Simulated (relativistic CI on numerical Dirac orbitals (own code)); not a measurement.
## Forbidden transitions in Bh61+

Calculated at this level of theory: Dirac-Coulomb-Breit CI, orbitals from a KLI potential per configuration, model QED (radiative potential, 1s self-energy scaled to tabulated hydrogen-like ionisation energies), unscaled Slater integrals (own radial code, finite nucleus).

Configuration list (outside the closed core [Ar] 3d10): 4s²4p⁶4d¹⁰, 4s²4p⁶4d⁹4f, 4s²4p⁵4d¹⁰4f, 4s4p⁶4d¹⁰4f, 4s²4p⁶4d⁹5s, 4s²4p⁶4d⁹5p, 4s²4p⁶4d⁹5d, 4s²4p⁵4d¹⁰5s, 4p⁶4d¹⁰4f², 4p⁶4d⁹4f³, 4p⁵4d¹⁰4f³, 4p⁶4d⁹4f²5s, 4p⁶4d⁹4f²5p, 4p⁶4d⁹4f²5d. Double excitations out of closed p, d and f shells are left out; levels of such configurations are missing from the list, as are those of other unlisted configurations, and high levels can miss mixing partners. These lack a partner that the ground configuration has and come out too high: 4s²4p⁵4d¹⁰5s.

```csv
λ vac (nm),Lower,Upper,Type,A (s⁻¹),gf,Branching (%)
0.36215,4s²4p⁶4d⁹4f ³H°6 [8],4p⁶4d⁹4f³ ³K°8 [158],E2,1.80e+06,6.02e-08,n/a
0.36284,4s²4p⁶4d⁹4f ³G°5 [11],4p⁶4d⁹4f³ ³I°7 [165],E2,5.16e+06,1.53e-07,n/a
0.36314,4s²4p⁶4d⁹4f ³H°6 [8],4p⁶4d⁹4f³ ¹L°8 [138],E2,2.23e+06,7.49e-08,n/a
0.36366,4s²4p⁶4d⁹4f ³H°6 [8],4p⁶4d⁹4f³ ³L°8 [131],E2,3.23e+06,1.09e-07,n/a
0.36448,4s²4p⁶4d⁹4f ³H°5 [4],4p⁶4d⁹4f³ ³L°7 [93],E2,4.26e+06,1.27e-07,n/a
0.36473,4s²4p⁶4d⁹4f ³H°6 [8],4p⁶4d⁹4f³ ⁵L°8 [108],E2,1.03e+06,3.50e-08,n/a
0.36527,4s²4p⁶4d⁹4f ³G°4 [7],4p⁶4d⁹4f³ ³K°6 [94],E2,3.40e+06,8.85e-08,n/a
0.99716,4s²4p⁶4d¹⁰ ¹S0 [1],4s²4p⁶4d⁹5s ³D2 [35],E2,6.11e+09,4.55e-04,93.8
1.1022,4s²4p⁶4d¹⁰ ¹S0 [1],4s²4p⁶4d⁹5s ¹D2 [31],E2,6.63e+09,6.04e-04,88.7
1.4325,4s²4p⁶4d⁹4f ³H°4 [14],4s²4p⁶4d⁹5p ³F°2 [36],E2,1.45e+09,2.23e-04,2.1
9.7186,4s²4p⁶4d⁹4f ³D°2 [5],4s²4p⁶4d⁹4f ³G°3 [16],M1,7.73e+05,7.66e-06,5.4
9.8359,4s²4p⁶4d⁹4f ³P°1 [3],4s²4p⁶4d⁹4f ³F°2 [15],M1,1.73e+06,1.26e-05,12.8
9.8559,4s²4p⁶4d⁹4f ¹D°2 [9],4s²4p⁶4d⁹4f ³F°3 [19],M1,2.80e+06,2.86e-05,19.5
10.085,4s²4p⁶4d⁹4f ³F°3 [6],4s²4p⁶4d⁹4f ³G°3 [16],M1,4.14e+06,4.41e-05,29.0
10.109,4s²4p⁶4d⁹4f ³H°6 [8],4s²4p⁶4d⁹4f ³H°5 [18],M1,1.14e+07,1.93e-04,78.4
10.160,4s²4p⁶4d⁹4f ³G°4 [7],4s²4p⁶4d⁹4f ³G°3 [16],M1,9.16e+06,9.92e-05,64.3
10.272,4s²4p⁶4d⁹4f ³F°4 [10],4s²4p⁶4d⁹4f ³G°4 [20],M1,4.69e+06,6.67e-05,32.9
10.427,4s²4p⁶4d⁹4f ³F°4 [10],4s²4p⁶4d⁹4f ³F°3 [19],M1,5.52e+06,6.29e-05,38.4
10.433,4s²4p⁶4d⁹4f ³D°2 [5],4s²4p⁶4d⁹4f ³F°2 [15],M1,5.40e+06,4.40e-05,39.9
10.528,4s²4p⁶4d⁹4f ³G°5 [11],4s²4p⁶4d⁹4f ³G°4 [20],M1,8.02e+06,1.20e-04,56.3
10.582,4s²4p⁶4d⁹5s ¹D2 [31],4s²4p⁶4d⁹5s ³D1 [34],M1,1.39e+07,7.00e-05,6.8
10.622,4s²4p⁶4d⁹4f ³H°5 [4],4s²4p⁶4d⁹4f ³H°4 [14],M1,1.09e+07,1.65e-04,82.4
10.634,4s²4p⁶4d⁹4f ³D°3 [12],4s²4p⁶4d⁹4f ³G°4 [20],M1,1.18e+06,1.81e-05,8.3
10.755,4s²4p⁶4d⁹4f ¹D°2 [9],4s²4p⁶4d⁹4f ³P°2 [17],M1,5.51e+06,4.78e-05,42.9
10.800,4s²4p⁶4d⁹4f ³D°3 [12],4s²4p⁶4d⁹4f ³F°3 [19],M1,5.50e+06,6.73e-05,38.3
10.857,4s²4p⁶4d⁹4f ³F°3 [6],4s²4p⁶4d⁹4f ³F°2 [15],M1,6.25e+06,5.52e-05,46.2
11.188,4s²4p⁶4d⁹4f ³G°5 [11],4s²4p⁶4d⁹4f ³H°5 [18],M1,2.37e+06,4.90e-05,16.3
11.342,4s²4p⁶4d⁹4f ³G°4 [7],4s²4p⁶4d⁹4f ³H°4 [14],M1,2.06e+06,3.57e-05,15.6
11.889,4s²4p⁶4d⁹4f ³D°3 [12],4s²4p⁶4d⁹4f ³P°2 [17],M1,2.39e+06,2.53e-05,18.6
14.172,4s²4p⁶4d⁹4f ³D°1 [13],4s²4p⁶4d⁹4f ³P°2 [17],M1,4.49e+06,6.76e-05,35.0
```

Terms are leading LS components. Brackets give the number of a level in order of energy, since labels repeat. The list gives strong lines, with weight on those to low levels, among the lowest 200 of 2548 levels, so that lines to higher ones, which can be the strongest, are missing. Levels whose partners in the same complex of configurations lie outside the list can be far off, and so can their lines. Rates are taken at the computed energies, electric ones in the length gauge.

At this charge energies of transitions that change n are usually good to better than 1 %, and those within a shell (Δn = 0) to a few per cent.

(1) From the table, what is the radiative lifetime of 4s²4p⁶4d⁹4f ³G°3?

Results:

(1) The listed rates from this level add up to about 1.41e+07 s⁻¹, 99 % of its decay; with all channels τ = 7.02e-08 s.

LS names give the leading component of a level, which can be under half, so a name can repeat, a term be missing and a line seem to break the LS rules.

The calculation behind this took 2.1 s on one thread of Arm Neoverse V2. The host was shared with other jobs.
